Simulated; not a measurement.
The numbers below are computed, except where a source is named.
Rb V, configuration [Ar] 3d10 4s2 4p1 5s2 (not the ground configuration). Level of theory: scalar-relativistic Kohn-Sham, TASK exchange with Perdew-Wang LDA correlation, spin-unpolarised, spherical densities, finite nucleus; meta-GGA in the generalised Kohn-Sham scheme; Fermi nuclear charge, rms radius 4.2036 fm (a radial shooting solver on a logarithmic mesh with Libxc functionals).

Unscreened Slater integrals over Kohn-Sham orbitals (cm^-1).

\begin{tabular}{lr}
integral & value \\ \hline
F0(5s,5s) & 68329 \\
F0(5s,4p) & 82621 \\
G1(5s,4p) & 7898.1 \\
F0(5s,4s) & 83856 \\
G0(5s,4s) & 5176.7 \\
F0(5s,3d) & 91390 \\
G2(5s,3d) & 3157.8 \\
F0(4p,4p) & 136380 \\
F2(4p,4p) & 71951 \\
F0(4p,4s) & 142800 \\
G1(4p,4s) & 96886 \\
F0(4p,3d) & 175840 \\
F2(4p,3d) & 42523 \\
G1(4p,3d) & 14733 \\
G3(4p,3d) & 13992 \\
F0(4s,4s) & 150380 \\
F0(4s,3d) & 190380 \\
G2(4s,3d) & 17592 \\
F0(3d,3d) & 386180 \\
F2(3d,3d) & 187300 \\
F4(3d,3d) & 118360 \\
\end{tabular}

Derived for the open shells (J is the average intra-shell exchange parameter used in DFT+U). 4p: J = F2/5 = 14390 cm^-1.

The run behind this took 0.09 s (wall time) on one thread (processor not recorded).
